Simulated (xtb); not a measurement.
Al(Me)(vinyl)(NH2) (C3H8AlN), SMILES C=[CH][Al]([CH3])[NH2]. All values are semi-empirical tight-binding results from xtb (GFN2-xTB unless named), good for trends rather than for accurate numbers. The structure is a stationary point at GFN2-xTB. The structure was generated by enumeration; whether it is a known compound was not checked. One conformer was computed; it need not be the lowest.

For metal compounds this method's bond lengths and energies can be far off.

orbital gap: 3.77 eV
zero-point energy: 61.2 kcal/mol
G − E(el) at 298.15 K (modified RRHO): 40.1 kcal/mol
